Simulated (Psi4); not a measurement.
CH2F, charge +1, singlet, geometry from GFN2-xTB (a state made from the parent by changing its charge).

Here is a job for Psi4.
```
memory 2 GB

molecule {
1 1
  C    -0.58595132    0.05091825   -0.00330307
  F     0.63592722   -0.05526108    0.00358479
  H    -1.18862385   -0.87973611   -0.00226358
  H    -1.01901322    1.07157633   -0.01018111
}

set basis aug-cc-pvdz

energy('mp2')
print_variables()
```

Give the number of basis functions at the level Psi4 1.11 with MP2/aug-cc-pVDZ.

64

Give the total energy at the level MP2/aug-cc-pVDZ.

-138.4307 Eh

What nuclear repulsion energy does MP2/aug-cc-pVDZ give?

34.0532 Eh
